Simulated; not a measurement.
**Molecular dynamics of Cl3FH2OSi**

input.yaml

```yaml
crystal:
  periodic: [false, false, false]
  atoms:
    - { symbol: Si, position_ang: [-0.378123, 0.395598, -0.165261] }
    - { symbol: F, position_ang: [-0.92317, -1.305351, 0.51888] }
    - { symbol: Cl, position_ang: [-1.171233, -0.148766, -1.991269] }
    - { symbol: Cl, position_ang: [-1.595798, 1.334859, 1.196034] }
    - { symbol: Cl, position_ang: [0.843363, 2.002899, -0.791458] }
    - { symbol: H, position_ang: [0.274802, -1.352997, 0.642742] }
    - { symbol: O, position_ang: [1.035647, -0.49149, 0.496873] }
    - { symbol: H, position_ang: [1.914512, -0.434654, 0.093458] }
basis:
  gaussian: { orbitals: def2-SVP }
hamiltonian:
  xc: b3lyp
  dispersion: d4
md:
  timestep: 0.5
  n_steps: 190
  ensemble: nve
  temperature: 300.0
  initial_velocities: maxwell_boltzmann
  seed: 8924
```

Launched with:

```bash
$ dft run input.yaml --threads 2 --pin off --max-ram 3072MiB --backend cpu --events-out ev --progress --plain --runs-dir out
```

It starts at the highest image of a converged band, a first-order saddle point between two minima.

Output, in part (step lines, the closing report, with atoms numbered from 0):

```
md step     0: t =     0.00 fs  T =   300.0 K  F+E_penalty+E_count = -50230.58659177 eV  E_kin = 0.232668 eV  conserved = -50230.35392377 eV  (25 SCF iters)
md step     1: t =     0.50 fs  T =   298.0 K  F+E_penalty+E_count = -50230.58504253 eV  E_kin = 0.231132 eV  conserved = -50230.35391091 eV  (23 SCF iters)
md step     2: t =     1.00 fs  T =   292.7 K  F+E_penalty+E_count = -50230.58087404 eV  E_kin = 0.227017 eV  conserved = -50230.35385693 eV  (23 SCF iters)
md step     3: t =     1.50 fs  T =   285.2 K  F+E_penalty+E_count = -50230.57497186 eV  E_kin = 0.221184 eV  conserved = -50230.35378786 eV  (25 SCF iters)
md step     4: t =     2.00 fs  T =   276.9 K  F+E_penalty+E_count = -50230.56845330 eV  E_kin = 0.214721 eV  conserved = -50230.35373201 eV  (24 SCF iters)
md step     5: t =     2.50 fs  T =   268.9 K  F+E_penalty+E_count = -50230.56222331 eV  E_kin = 0.208515 eV  conserved = -50230.35370857 eV  (24 SCF iters)
md step     6: t =     3.00 fs  T =   261.7 K  F+E_penalty+E_count = -50230.55666632 eV  E_kin = 0.202944 eV  conserved = -50230.35372248 eV  (26 SCF iters)
md step     7: t =     3.50 fs  T =   255.0 K  F+E_penalty+E_count = -50230.55156602 eV  E_kin = 0.197803 eV  conserved = -50230.35376344 eV  (26 SCF iters)
[... lines left out ...]
Total energy: -50230.90182500 eV, -1845.9515943406 hartree
Atom 0 at    -0.110092     0.800580    -0.425605 Å, force     0.087931    -1.340932     1.456976 eV/Å
Atom 1 at    -1.607734    -2.383279     1.149977 Å, force     0.865947     0.691569    -0.450673 eV/Å
Atom 2 at    -1.153940    -0.213915    -1.878693 Å, force     0.384998     0.617431    -0.200765 eV/Å
Atom 3 at    -1.462703     1.189447     1.081596 Å, force    -0.157420     0.707069    -0.215914 eV/Å
Atom 4 at     1.046029     2.483437    -0.872633 Å, force    -0.560873    -0.948315    -0.016673 eV/Å
Atom 5 at    -0.888943    -1.859823     0.816303 Å, force    -0.604963    -0.555950     0.416472 eV/Å
Atom 6 at     0.700462    -0.493967     0.323718 Å, force    -0.197586     0.646171    -1.182139 eV/Å
Atom 7 at     1.416378    -0.350532     0.947590 Å, force     0.181966     0.182955     0.192717 eV/Å
Dipole moment:     0.671281     0.469466    -0.111692 e Å
```

The steps, from the saved trajectory:

```csv
time (fs),T (K),potential energy less start (eV),conserved less start (meV/atom)
0.0,300,0.000,0.00
3.0,262,0.030,0.03
6.0,209,0.071,0.03
9.0,205,0.074,0.02
12.0,236,0.050,0.02
15.0,333,-0.025,0.01
18.0,419,-0.092,0.02
21.0,533,-0.181,-0.03
24.0,571,-0.210,0.06
27.0,622,-0.250,-0.01
30.0,642,-0.266,-0.03
33.0,632,-0.257,0.08
36.0,705,-0.314,0.01
39.0,799,-0.388,-0.06
42.0,827,-0.408,0.05
45.0,866,-0.439,0.03
48.0,921,-0.482,-0.08
51.0,927,-0.486,0.01
54.0,954,-0.507,0.07
57.0,1068,-0.596,-0.07
60.0,1143,-0.655,-0.06
63.0,1150,-0.659,0.06
66.0,1177,-0.680,-0.02
69.0,1150,-0.660,-0.07
72.0,1079,-0.604,0.04
75.0,1070,-0.597,0.05
78.0,1057,-0.588,-0.05
81.0,966,-0.517,-0.01
84.0,838,-0.416,0.08
87.0,759,-0.356,0.00
90.0,716,-0.323,-0.04
93.0,679,-0.293,0.04
```

The run went to its last step. The conserved energy stayed within 0.09 meV per atom of its start (net change -0.036 meV per atom), so the integration is sound. The kinetic energy rose, since the run started high on the potential surface and went downhill. It ends in pieces (Cl3HOSi + FH), so much of that is their flight and rotation, not heat. A run of 0.095 ps of so small a system gives no equilibrium averages. The orbitals stay closed-shell, which can raise the energy where a bond breaks towards radicals; this wasn't checked here.

Between its relaxed ends the band would form Si1–O7, F2–H6 and break Si1–F2, H6–O7. These pairs go: Si1–O7 1.80 → 1.70 Å, F2–H6 1.21 → 0.95 Å, Si1–F2 1.91 → 3.86 Å, H6–O7 1.16 → 2.15 Å. In the last frame they stand as after the step (other bonds may differ from the relaxed reactants and products). It ends as Cl3HOSi + FH. Pairs count as bonded within 1.25 times the sum of covalent radii (0.12 Å more for H–H).

Last frame:

```xyz
8
Properties=species:S:1:pos:R:3
Si -0.110 0.801 -0.426
F -1.608 -2.383 1.150
Cl -1.154 -0.214 -1.879
Cl -1.463 1.189 1.082
Cl 1.046 2.483 -0.873
H -0.889 -1.860 0.816
O 0.701 -0.494 0.324
H 1.416 -0.350 0.948
```

Run time: 9.1 min on 2 threads of Intel(R) Xeon(R) Platinum 8488C (Sapphire Rapids), with other jobs on the host, peak memory 0.3 GiB.
